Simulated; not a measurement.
Species: Te49+. Configuration: [He] 2s1. Calculated with a radial shooting solver on a logarithmic mesh with Libxc functionals: non-relativistic Kohn-Sham, PBE, spin-polarised, spherical densities, point nucleus; open shells are filled with parallel spins first (spin-orbit coupling, left out, can overturn this in heavy ions); relativity is left out, which matters for an element this heavy.

Normalised radial functions P(r) = r R(r), r in bohr:

```
   r/bohr * 2s up (the largest magnitude, 3.1, reaches the edge; | marks zero)
 0.002541                             |    *
 0.003154                             |     *
 0.003914                             |      *
 0.004858                             |       *
 0.006029                             |         *
 0.007483                             |          *
 0.009287                             |           *
  0.01153                             |            *
  0.01431                             |             *
  0.01761                             |             *
  0.02186                             |           *
  0.02713                             |        *
  0.03367                             |   *
  0.04179                           * |
  0.05186                   *         |
  0.06437           *                 |
  0.07989     *                       |
  0.09915  *                          |
   0.1231   *                         |
   0.1527         *                   |
   0.1895                *            |
   0.2334                      *      |
   0.2896                          *  |
   0.3595                            *|
   0.4461                             *
   0.5537                             *
   0.6872                             *
   0.8529                             *
```

2s up: eigenvalue -8565.3 eV, 1 radial node at r = 0.0389 bohr, <r> = 0.118 bohr, 90 % of the charge inside 0.180 bohr.

Time and hardware: the run behind this needed 0.04 s of wall time on one thread (processor not recorded).
